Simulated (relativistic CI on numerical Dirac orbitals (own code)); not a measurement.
# One change at a time: Og61+

Base calculation: Dirac-Coulomb-Breit CI, KLI orbitals optimised for each configuration, model QED, unscaled Slater integrals.

Configurations in the expansion (outside the closed core [Ar] 3d10): 4s²4p⁶4d¹⁰4f¹¹, 4s²4p⁶4d⁹4f¹², 4s²4p⁶4d⁸4f¹³, 4s²4p⁶4d¹⁰4f¹⁰5s, 4s²4p⁶4d¹⁰4f⁹5s², 4s²4p⁵4d¹⁰4f¹², 4s²4p⁶4d¹⁰4f¹⁰5p, 4s²4p⁶4d¹⁰4f⁹5s5p, 4s²4p⁶4d⁹4f¹¹5s, 4s²4p⁶4d⁹4f¹⁰5s², 4s²4p⁶4d⁸4f¹²5s, 4s²4p⁴4d¹⁰4f¹³, 4s²4p⁶4d¹⁰4f⁹5p², 4s4p⁶4d¹⁰4f¹², 4s²4p⁵4d⁹4f¹³, 4s²4p⁶4d¹⁰4f¹⁰6s, 4p⁶4d¹⁰4f¹³, 4s4p⁶4d⁹4f¹³, 4s4p⁵4d¹⁰4f¹³, 4s4p⁶4d¹⁰4f¹¹5s, 4p⁶4d¹⁰4f¹²5s, 4p⁶4d¹⁰4f¹²5p, 4p⁶4d¹⁰4f¹¹5s². Levels of other configurations are missing.

Variants: (1) valence Slater integrals scaled by 0.9; (2) QED terms removed; (3) only the first configuration. Shifts of the energy above 4s²4p⁶4d¹⁰4f¹¹ ⁴I°15/2, in cm⁻¹, for the lowest level and the first level of each name with at least 55 % of one term (blank where a level changes its place among those of its configuration and J or its character, or is not in the variant):

```tsv
Level	Base	Δ(1)	Δ(2)	Δ(3)
4s²4p⁶4d¹⁰4f¹¹ ⁴I°15/2	0	0	0	0
4s²4p⁶4d¹⁰4f¹¹ ²D°5/2	157573	-13778	-2	+6858
4s²4p⁶4d¹⁰4f¹¹ ⁴I°13/2	404248	+1883	-1352	-210
4s²4p⁶4d¹⁰4f¹¹ ⁴F°7/2	473462	-4298	-1344	+2901
4s²4p⁶4d¹⁰4f¹¹ ⁴G°9/2	507972	-7518	-1352	+3043
4s²4p⁶4d¹⁰4f¹¹ ²P°1/2	531645	-9452	-1342	+7139
4s²4p⁶4d¹⁰4f¹¹ ²I°13/2	537044	-11540	-1348	+1886
4s²4p⁶4d¹⁰4f¹¹ ²L°17/2	552915	-14206	-1345	-1023
4s²4p⁶4d¹⁰4f¹¹ ⁴D°7/2	569383	-12888	-1366	+4673
4s²4p⁶4d¹⁰4f¹¹ ²G°7/2	672473	-24054	-1342	+5394
4s²4p⁶4d¹⁰4f¹¹ ⁴I°11/2	835642	+924	-2697	+513
4s²4p⁶4d¹⁰4f¹¹ ²K°13/2	918583	-8013	-2692	+757
4s²4p⁶4d¹⁰4f¹¹ ²L°15/2	956234	-12127	-2697	-730
4s²4p⁶4d¹⁰4f¹¹ ⁴D°1/2	980358	-12282	-2701	+5539
```

At this charge energies of transitions that change n are usually good to better than 1 %, and those within a shell (Δn = 0) to a few per cent.

Ionisation energy from the two ground configurations alone: base 3992.14 eV.

LS names give the leading component of a level, which can be under half, so a name can repeat, a term be missing and a line seem to break the LS rules.

Cost: 4 timed runs behind this took 0.08 to 17 s of wall time each, on one thread (processor not recorded).
